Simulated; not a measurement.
Calculated with an electronic-structure code (gas phase, PBE0-D4/def2-TZVP geometries, no zero-point term in ΔE). CCSD(T)/CBS is the MP2 limit (def2-TZVPP, def2-QZVPP) plus CCSD(T) − MP2 in def2-TZVPP, frozen cores. This one scheme is used for every species. DFT in def2-TZVPP. One conformer a species, not always the lowest.

Consider the formal exchange of groups at the Al–Al bond: `[OH][Al]([SH])[AlH][F]` + CH₃SH → `[F][AlH][CH2]S` + `[OH][AlH][SH]`.

`[OH][Al]([SH])[AlH][F]`:

```xyz
8

O    -1.033   -1.170    1.675
Al    0.042   -0.431    0.595
S     2.196   -0.724    0.882
Al   -0.876    1.002   -1.334
F     0.321    1.624   -2.299
H    -0.787   -1.719    2.419
H     2.494    0.033   -0.188
H    -2.357    1.385   -1.749
```

CH₃SH:

```xyz
6

C    -0.351    0.340   -0.049
S     0.424   -1.268   -0.326
H    -0.567    0.503    1.006
H    -1.293    0.321   -0.597
H     0.261    1.152   -0.439
H     1.527   -1.048    0.405
```

`[F][AlH][CH2]S`:

Cartesian coordinates in Å:
```
F 1.736 1.716 -0.711
Al 0.730 0.490 -1.156
C -0.390 -0.381 0.185
S -0.171 0.312 1.834
H 0.718 0.069 -2.674
H -0.148 -1.449 0.172
H -1.431 -0.287 -0.145
H -1.044 -0.470 2.495
```

`[OH][AlH][SH]`:

Cartesian coordinates in Å:
```
O -1.132 0.897 0.446
Al -0.305 -0.571 0.324
S 1.589 -0.759 -0.751
H -0.857 1.732 0.072
H -0.926 -1.837 1.012
H 1.631 0.537 -1.104
```

Problem. Is it downhill or uphill in electronic energy at CCSD(T)/CBS, and by how much? (Best estimate.)

Solution. The program gave: Uphill: ΔE = +3.8 kcal/mol.

Problem. What do these levels give: LDA (SPW92), PBE0-D4, r2SCAN0-D4, ωB97M-V, revPBE, r2SCAN, r2SCANh, CCSD(T)/def2-SVP, HF/def2-TZVPP, CCSD(T)/def2-TZVPP, MP2/def2-QZVPP, CCSD/CBS(def2)? (Estimate.)

Solution. The calculation gave: LDA (SPW92) 5.1, PBE0-D4 5.7, r2SCAN0-D4 3.5, ωB97M-V 1.1, revPBE 6.9, r2SCAN 3.5, r2SCANh 3.5, CCSD(T)/def2-SVP 3.0, HF/def2-TZVPP 4.2, CCSD(T)/def2-TZVPP 4.1, MP2/def2-QZVPP 1.8, CCSD/CBS(def2) 3.9 kcal/mol.

Problem. What do rigid-rotor, harmonic-oscillator terms from PBE0-D4/def2-TZVP frequencies (298.15 K, 1 bar) make of the CCSD(T)/CBS value? (An estimate is asked.)

Solution. Computed: ΔZPE = -2.7 kcal/mol, ΔH = +0.8 kcal/mol, ΔS = -9 J/(mol·K), ΔG = +1.5 kcal/mol. Modes under 50 cm⁻¹ make the entropy rough.

Largest T1 diagnostic among the species: 0.013.

Leaving LDA and LC-ωPBE aside and taking each functional with its dispersion term where it has one, the values, not all of them listed here, spread over 5.3 kcal/mol, from B97M-V to PBE-D4. LDA lies −1.5 kcal/mol from PBE without D4. From BLYP to BHLYP (50 % exact exchange), in def2-TZVPP and without D4, ΔE moves by −0.9 kcal/mol. At CCSD(T), def2-SVP lies −0.8 kcal/mol from the extrapolated value and def2-TZVPP +0.3 kcal/mol.

Wall-clock times of runs on species here (6 to 8 atoms): CCSD(T)/def2-SVP single point (4 runs), 0.2 to 4.4 s each on 2 to 4 threads; PBE0-D4/def2-TZVPP single point (4 runs), 0.35 to 5.5 s each on 2 to 4 threads; r2SCAN0-D4/def2-TZVPP single point (4 runs), 0.6 to 9.5 s each on 2 to 4 threads; CCSD(T)/def2-QZVPP single point, 14 s on 4 threads; MP2/def2-QZVPP single point (3 runs), 7.5 to 26 s each on 2 threads; PBE0-D4/def2-TZVP vibrational analysis (4 runs), 7.5 s to 2.9 min each on 2 to 4 threads. They ran on various Arm Neoverse and Intel Xeon processors (where recorded). Some hosts were shared, and the program was a development build.
